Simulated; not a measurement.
## Energy profile

The step: CH₅AlO₂ ([CH3][Al]([OH])[OH]) + H₂ → AlH₃O₂ ([OH][AlH][OH]) + CH₄; bonds formed: Al1–H6, C2–H5; bonds broken: Al1–C2, H5–H6 (atoms numbered as in the saddle structure below).

Al1  (-0.625, -0.048, -0.279)
C2  (1.299, 0.236, 0.483)
O3  (-0.825, -1.415, -1.260)
O4  (-1.212, 1.472, -0.742)
H5  (0.062, -0.146, 1.217)
H6  (-0.953, -0.411, 1.409)
H7  (1.600, 0.865, 1.323)
H8  (1.506, 0.840, -0.415)
H9  (1.920, -0.660, 0.452)
H10  (-0.746, -2.317, -0.960)
H11  (-2.026, 1.584, -1.228)
(Å)

Electronic energies by CCSD(T) at an estimated basis limit (MP2 extrapolated from triple and quadruple zeta, plus CCSD(T) − MP2 in triple zeta), on PBE0-D4/def2-TZVP structures; CH7AlO2, closed shell; no counterpoise correction. Computed with an electronic-structure code (basis: def2-TZVPP and def2-QZVPP); correlated methods freeze the cores. Extrapolation: Hartree–Fock as exp(−7.88 √X), correlation as X^−2.97.

Task: Give the profile in kcal/mol, counted from the separated reactants. (To be estimated.)

Result: By the calculation:
| point | kcal/mol |
| --- | --- |
| separated: CH5AlO2 (linked as [CH3][Al]([OH])[OH]; Al1, C2, O3, O4, H7, H8, H9, H10, H11; singlet) + H2 (H5, H6; singlet) | 0.00 |
| start structure | -1.19 |
| saddle | 35.89 |
| end structure | -7.15 |
| separated: AlH3O2 (linked as [OH][AlH][OH]; Al1, O3, O4, H6, H10, H11; singlet) + CH4 (C2, H5, H7, H8, H9; singlet) | -5.26 |

No T1 diagnostic of these runs exceeds 0.013.

For scale, one of the runs: CCSD(T)/def2-TZVPP, 233 basis functions (an equivalent command: `dft run in.yaml --threads 4`). Hardware: 4 CPU threads, shared host. Wall time 79 s; peak host memory 4.2 GiB.
